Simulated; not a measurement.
A set of 12 reactions (group exchange), with CCSD(T)/CBS values in kJ/mol:

```csv
reaction,ΔE
`C=CN[SiH2]C` + `BN(B)C` → `BN(B)CC=C` + `C[SiH2]N`,-15.1
`C=[C](S)[AlH][OH]` + `C[Si](O)(F)Cl` → `C[Si](O)(F)[AlH][OH]` + `C=C(S)Cl`,212.1
`CC(C)Cc1ccccc1` + `CC(=O)CC=O` → `CC(=O)CC(=O)c1ccccc1` + `CC(C)C`,-36.0
`[NH2][Al]([OH])[Br]` + `CNC(F)(F)F` → `C[NH][Al]([NH2])[OH]` + `FC(F)(F)Br`,153.3
`[NH2][SbH][CH2]O` + CH₄ → `[CH3][SbH][NH2]` + CH₃OH,-5.0
`C[CH2][Al]([SH])[O]C` + `C=CCS` → `C[O][AlH][SH]` + `C=CCSCC`,22.6
`F[B](F)[AlH2]` + SiH₄ → `F[B]([AlH2])[SiH3]` + H–F,195.3
`[NH]=[Mo](=[NH])([F])[Cl]` + CH₄ → `[CH3][Mo](=[NH])(=[NH])[F]` + HCl,136.3
`C[CH](C)[GeH3]` + `[AlH3]` → `C[CH]([AlH2])[GeH3]` + CH₄,-50.0
`CC[BH][SnH3]` + `F[SiH3]` → `F[SiH2][BH][SnH3]` + `CC`,14.2
`[GeH3][CH]1CO1` + `[SiH3]SCS` → `[SiH3]S[CH2][GeH3]` + `SC1CO1`,-13.0
`F[Si]1([SiH3])CS1` + `B[SiH2]C` → `B[SiH](C)[SiH3]` + `F[SiH]1CS1`,-2.1
```

Program: an electronic-structure code. Geometries: PBE0-D4/def2-TZVP. ΔE: electronic, gas phase. CBS: MP2 limit from def2 TZ/QZ plus the TZ coupled-cluster correction, frozen cores. This one scheme is used for every species. DFT in def2-TZVPP. B3LYP here is the variant with VWN-RPA as its local correlation; programs differ in this. Elements past krypton have def2 core potentials. For Br, Ge, Mo, Sb, Sn outer-core shells are correlated without core-valence functions, which leaves a few kJ/mol of doubt a bond. Scalar relativity is left out up to krypton. Each species was taken in one conformer, which may not be the lowest.

Problem. Give the mean, mean absolute and largest difference (level minus CCSD(T)/CBS, kJ/mol) for: PBE-D4, PBE0-D4, B3LYP-D4, ωB97X-V, ωB97M-V, PBE, PBE0, MP2/def2-TZVPP, CCSD(T)/def2-TZVPP, MP2/def2-QZVPP, SCS-MP2/def2-QZVPP, HF/CBS(def2), MP2/CBS(def2), CCSD/CBS(def2). (Estimate.)

Solution. The program gave:
```csv
level,mean,mean absolute,largest
PBE-D4,-3.7,7.6,-23.7
PBE0-D4,-1.1,3.8,-11.4
B3LYP-D4,0.6,4.5,10.1
ωB97X-V,1.3,2.9,7.6
ωB97M-V,2.3,2.5,11.3
PBE,-3.0,7.7,-25.3
PBE0,-0.5,4.2,-12.6
MP2/def2-TZVPP,3.2,4.0,15.1
CCSD(T)/def2-TZVPP,0.5,1.5,6.0
MP2/def2-QZVPP,2.9,4.0,16.9
SCS-MP2/def2-QZVPP,3.0,4.0,13.7
HF/CBS(def2),8.5,10.6,32.5
MP2/CBS(def2),2.7,4.0,18.0
CCSD/CBS(def2),1.0,1.9,3.8
```

The largest T1 diagnostic in the set is 0.022, for `[CH3][Mo](=[NH])(=[NH])[F]` (customary mark 0.02).

CCSD(T)/CBS is a level of theory with its own doubt, and the functionals carry their triple-zeta basis error, so these figures describe this set and don't rank the functionals.

Wall-clock times of runs on species here (2 to 24 atoms): PBE0-D4/def2-TZVPP single point (46 runs), 0.15 to 11 s each on 2 to 4 threads, plus one NVIDIA H100 GPU for 6 of the runs; wB97X-V/def2-TZVPP single point (46 runs), 0.4 to 26 s each on 2 to 4 threads, plus one NVIDIA H100 GPU for 6 of the runs; MP2/def2-QZVPP single point (36 runs), 4.5 to 35 s each on 2 to 4 threads, plus one NVIDIA H100 GPU for 7 of the runs; PBE0-D4/def2-TZVP vibrational analysis (36 runs), 1.2 s to 12 min each on 2 to 4 threads, plus one NVIDIA H100 GPU for one of the runs. They ran on various AMD EPYC, Arm Neoverse and Intel Xeon processors (where recorded). Some hosts and some GPUs were shared with other jobs. The program was a development build.
